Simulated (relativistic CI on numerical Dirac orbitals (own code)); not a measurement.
**Line list: Electric-dipole lines, At6+**

Computed by Dirac-Coulomb-Breit CI, orbitals from a KLI potential per configuration, a model potential for QED, unscaled Slater integrals (own radial code, finite nucleus).

CI space (outside the closed core [Xe] 4f14): 5d10.6s, 5d10.6p, 5d10.6d, 5d9.6s2, 5d10.6f, 5d10.5f, 5d9.6s.5f, 5d10.6g, 5d10.7s, 5d9.6s.6p, 5d10.7p, 5d9.6s.5g, 5d10.7d, 5d10.8s, 5d10.5g, 5d10.8p, 5d10.8d, 5d9.6s.7s, 5d9.6s.6d, 5d9.6s.7p, 5d9.6s.6f. Double excitations out of closed p, d and f shells are left out; levels of such configurations are missing from the list, as are those of other unlisted configurations, and high levels can miss mixing partners.

| λ vac (Å) | Lower | Upper | A (s⁻¹) | E lower (cm⁻¹) | E upper (cm⁻¹) |
| --- | --- | --- | --- | --- | --- |
| 160.14 | 5d10.6s 2S_1/2 [1] | 5d9.6s.7p 4P°_3/2 [137] | 1.19e+11 | 0 | 624451 |
| 163.88 | 5d10.6s 2S_1/2 [1] | 5d9.6s.5f 2P°_3/2 [133] | 2.47e+11 | 0 | 610203 |
| 164.06 | 5d10.6s 2S_1/2 [1] | 5d9.6s.5f 2P°_1/2 [132] | 4.60e+11 | 0 | 609517 |
| 164.09 | 5d10.6s 2S_1/2 [1] | 5d9.6s.7p 2P°_3/2 [131] | 1.74e+11 | 0 | 609416 |
| 495.47 | 5d9.6s.6p 2F°_5/2 [12] | 5d9.6s.6d 4D_7/2 [74] | 1.26e+10 | 325260 | 527089 |
| 504.48 | 5d9.6s.6p 4F°_7/2 [11] | 5d9.6s.6d 4G_9/2 [65] | 1.76e+10 | 324807 | 523033 |
| 530.34 | 5d10.6p 2P°_1/2 [2] | 5d10.6d 2D_3/2 [8] | 1.56e+10 | 104164 | 292723 |
| 549.84 | 5d10.5f 2F°_5/2 [6] | 5d10.5g 2G_7/2 [42] | 1.42e+10 | 287828 | 469698 |
| 551.83 | 5d10.5f 2F°_7/2 [7] | 5d10.5g 2G_9/2 [41] | 1.47e+10 | 288413 | 469628 |
| 573.11 | 5d9.6s2 2D_5/2 [4] | 5d9.6s.6p 2D°_5/2 [32] | 1.75e+10 | 231027 | 405512 |
| 573.22 | 5d9.6s2 2D_3/2 [5] | 5d9.6s.6p 2D°_3/2 [35] | 1.99e+10 | 262695 | 437148 |
| 586.50 | 5d9.6s2 2D_5/2 [4] | 5d9.6s.6p 2F°_7/2 [31] | 1.00e+10 | 231027 | 401529 |
| 594.59 | 5d9.6s2 2D_3/2 [5] | 5d9.6s.6p 2F°_5/2 [34] | 1.67e+10 | 262695 | 430877 |
| 595.14 | 5d9.6s2 2D_5/2 [4] | 5d9.6s.6p 2P°_3/2 [29] | 1.06e+10 | 231027 | 399056 |
| 597.33 | 5d9.6s.6p 4F°_9/2 [16] | 5d9.6s.6d 4G_11/2 [69] | 1.59e+10 | 358170 | 525581 |
| 609.25 | 5d9.6s.6p 4D°_7/2 [20] | 5d9.6s.6d 4F_9/2 [80] | 1.05e+10 | 368200 | 532335 |
| 611.18 | 5d9.6s2 2D_5/2 [4] | 5d9.6s.6p 2F°_7/2 [27] | 7.91e+09 | 231027 | 394645 |
| 661.56 | 5d10.6p 2P°_3/2 [3] | 5d10.6d 2D_5/2 [9] | 1.22e+10 | 147066 | 298223 |
| 670.47 | 5d10.6d 2D_3/2 [8] | 5d10.6f 2F°_5/2 [36] | 9.02e+09 | 292723 | 441871 |
| 693.66 | 5d10.6d 2D_5/2 [9] | 5d10.6f 2F°_7/2 [37] | 1.01e+10 | 298223 | 442387 |

Terms are leading LS components. Brackets give the number of a level in order of energy, since labels repeat. The list gives strong lines, with weight on those to low levels, without lines whose two gauges differ by over a factor of 2.5, among the lowest 173 of 231 levels, so that lines to higher ones, which can be the strongest, are missing. Levels whose partners in the same complex of configurations lie outside the list can be far off, and so can their lines. Rates are taken at the computed energies, electric ones in the length gauge.

At this charge configurations can still be misplaced by up to about 7 % of their energy. Levels and lines within the n = 5 or 6 shells can be off by up to 10 % or somewhat more, and those that change n by about 2 %, since core polarisation is missing. Levels that differ in their count of f electrons can be misplaced by several ten thousand cm⁻¹, since the correlation energy of f electrons is missing or only estimated; rates across such gaps can be off by orders of magnitude.

LS names give the leading component of a level, which can be under half, so a name can repeat, a term be missing and a line seem to break the LS rules.

Run time: the run behind this needed 2.4 s of wall time on one thread of Arm Neoverse V1. The host was shared with other jobs, which can slow a run.
